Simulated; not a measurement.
# Nudged elastic band run: BBrH4

Input file:

```yaml
crystal:
  periodic: [false, false, false]
  atoms:
    - { symbol: B, position_ang: [0.00573, -0.83601, -0.417093] }
    - { symbol: H, position_ang: [0.379733, 0.610877, 2.066098] }
    - { symbol: H, position_ang: [1.020016, -0.197379, -0.589124] }
    - { symbol: H, position_ang: [-1.111584, -0.378508, -0.502844] }
    - { symbol: Br, position_ang: [0.179514, -2.689083, -0.020624] }
    - { symbol: H, position_ang: [-0.337408, 0.404803, 2.252788] }
basis:
  gaussian: { orbitals: def2-SVP }
hamiltonian:
  xc: pbe
  dispersion: d4
neb:
  order_check: false
  images: 7
  f_tol: 0.03
  max_iterations: 60
  initial_path: linear
  final_atoms:
    - { symbol: B, position_ang: [0.01037972, -0.82766644, -0.43617555] }
    - { symbol: H, position_ang: [0.01899253, 0.86821506, 2.1157434] }
    - { symbol: H, position_ang: [1.05094754, -0.23837837, -0.62265662] }
    - { symbol: H, position_ang: [-1.08722047, -0.33284117, -0.55965896] }
    - { symbol: Br, position_ang: [0.10589444, -2.66287352, 0.05624796] }
    - { symbol: H, position_ang: [0.03700725, 0.10824445, 2.23570077] }
```

Command:

```bash
$ dft run input.yaml --threads 1 --pin off --max-ram 2048MiB --backend cpu --events-out ev --progress --plain --runs-dir out
```

Output, in part (warnings, iteration lines, the closing report on the highest movable image, with atoms numbered from 0):

```
NEB end point (image 0): max|allowed force component| = 2.249e-2 eV/Å (the criterion of neb.relax_end_points is 1.000e-2)
NEB end point (image 8): max|allowed force component| = 3.009e-2 eV/Å (the criterion of neb.relax_end_points is 1.000e-2)
NEB iter   1: max|band force component| = 6.601e0 eV/Å  barrier→ = 0.5576 eV  barrier← = 0.5583 eV  Δτ_max = 0.1311 Å  (203 SCF iters)
NEB iter   2: max|band force component| = 8.057e-1 eV/Å  barrier→ = 0.0140 eV  barrier← = 0.0147 eV  Δτ_max = 0.0330 Å  (165 SCF iters)
NEB iter   3: max|band force component| = 2.831e-1 eV/Å  barrier→ = 0.0013 eV  barrier← = 0.0020 eV  CI = image 4  Δτ_max = 0.0387 Å  (166 SCF iters)
NEB iter   4: max|band force component| = 1.165e-1 eV/Å  barrier→ = 0.0000 eV  barrier← = 0.0007 eV  CI = image 3  Δτ_max = 0.0263 Å  (177 SCF iters)
NEB iter   5: max|band force component| = 7.586e-2 eV/Å  barrier→ = -0.0002 eV  barrier← = 0.0005 eV  CI = image 1  Δτ_max = 0.0206 Å  (163 SCF iters)
NEB iter   6: max|band force component| = 4.574e-3 eV/Å  barrier→ = -0.0002 eV  barrier← = 0.0006 eV  CI = image 1  Δτ_max = 0.0000 Å  (305 SCF iters)
Total energy: -70766.15329752 eV, -2600.6081666625 hartree
Atom 0 at     0.003433    -0.835579    -0.419267 Å, force     0.001110    -0.002028     0.000533 eV/Å
Atom 1 at     0.376178     0.641428     2.061133 Å, force    -0.000431     0.001001     0.000444 eV/Å
Atom 2 at     1.025065    -0.209973    -0.594178 Å, force    -0.000950     0.000136    -0.000200 eV/Å
Atom 3 at    -1.107498    -0.364405    -0.513519 Å, force    -0.000039     0.000368    -0.001078 eV/Å
Atom 4 at     0.153547    -2.685911    -0.005449 Å, force    -0.000574     0.002009     0.000365 eV/Å
Atom 5 at    -0.314723     0.369139     2.260481 Å, force     0.000884    -0.001487    -0.000063 eV/Å
Dipole moment:    -0.003515     0.070985     0.027443 e Å
```

It converged. The highest image is an end point: on this band no image between the ends rises above it.

Final band:

```tsv
image	path coordinate (Å)	energy (kJ/mol)
0	0.00	0.0
1	0.06	0.0
2	0.17	0.0
3	0.29	-0.1
4	0.40	-0.1
5	0.51	-0.2
6	0.63	-0.2
7	0.74	-0.2
8	0.85	-0.1
```

Time of the run: 51 s on 1 thread of Arm Neoverse V2 (shared host), peak memory 0.11 GiB.
